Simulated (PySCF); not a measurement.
C2H6BBrO. Atoms are numbered in the order given.

```xyz
11

B     -0.5381    -0.3340     0.1589
H     -1.3355    -1.2208     0.3489
Br     0.8086    -0.0088     1.4855
O     -0.5507     0.4310    -0.9301
C     -1.4905     0.2557    -1.9795
C     -0.8012    -0.2441    -3.2265
H     -2.2844    -0.4400    -1.6578
H     -1.9556     1.2379    -2.1585
H     -0.3646    -1.2409    -3.0629
H     -1.5203    -0.3146    -4.0562
H      0.0065     0.4404    -3.5242
```

Geometry: PBE0-D3(BJ)/def2-SVP. This is a generated structure with no PubChem entry under its InChIKey; it may be hypothetical. The values are those of a single conformer.

Computed with PBE/def2-TZVP in PySCF.

Atomic charges (e):

```csv
atom,meta-Löwdin,Mulliken,Löwdin
B1,0.12,[?],-0.98
H2,0.00,0.00,0.05
Br3,-0.08,[?],0.49
O4,-0.30,-0.14,0.40
C5,0.01,-0.02,-0.31
C6,-0.35,[?],-0.31
H7,0.11,0.09,0.13
H8,0.12,0.11,0.13
H9,0.12,[?],0.13
H10,0.13,[?],0.13
H11,0.13,[?],0.13
```

**Question.** Fill in the missing entries. (Estimate from the structure and the level; the computed values follow.)

**Answer.** 
- B1, Mulliken: 0.04
- Br3, Mulliken: -0.11
- C6, Mulliken: -0.34
- H9, Mulliken: 0.12
- H10, Mulliken: 0.12
- H11, Mulliken: 0.13

Computed Mayer and Wiberg (Löwdin basis) orders of the bonds:
| bond | Mayer | Wiberg |
|---|---|---|
| B1–H2 | 0.96 | 0.90 |
| B1–Br3 | 1.27 | 2.10 |
| B1–O4 | 1.44 | 2.01 |
| O4–C5 | 0.91 | 1.33 |
| C5–C6 | 1.04 | 1.34 |
| C5–H7 | 0.94 | 0.85 |
| C5–H8 | 0.95 | 0.87 |
| C6–H9 | 0.96 | 0.90 |
| C6–H10 | 0.95 | 0.89 |
| C6–H11 | 0.96 | 0.90 |
